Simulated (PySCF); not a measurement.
Finite-field polarisability of As²⁺ (arsenic, charge +2)

[Ar] 3d10 4s2 4p1, 2P determinant. Calculation: PySCF 2.14, in aug-cc-pVDZ-PP with ECP10MDF; a scalar-relativistic core potential. Frozen: 3s2 3p6 3d10. Energy changes in a uniform field (μhartree):

```
axis  F (au)        HF       MP2      CCSD   CCSD(T)
   x  0.0043  -100.353   -97.428   -95.673   -95.636
   x  0.0086  -401.430  -389.730  -382.712  -382.564
   y  0.0043   -98.791   -96.569   -94.767   -94.731
   y  0.0086  -395.269  -386.389  -379.182  -379.039
```

By symmetry the remaining axis equals x.

Q: Derive α along x at CCSD(T) from the two fields.

A: With ΔE = −αF²/2 − γF⁴/24, α = −(16 ΔE(F) − ΔE(2F))/(6F²) = 10.34 bohr³.

Q: And the mean polarisability at each level?

A: The components xx, yy, zz at CCSD(T) are 10.34, 10.25, 10.34, the third axis being equal by symmetry to one of the two computed. Means: HF 10.80, MP2 10.51, CCSD 10.32, CCSD(T) 10.31 bohr³.

A double-zeta set is small for polarisabilities.
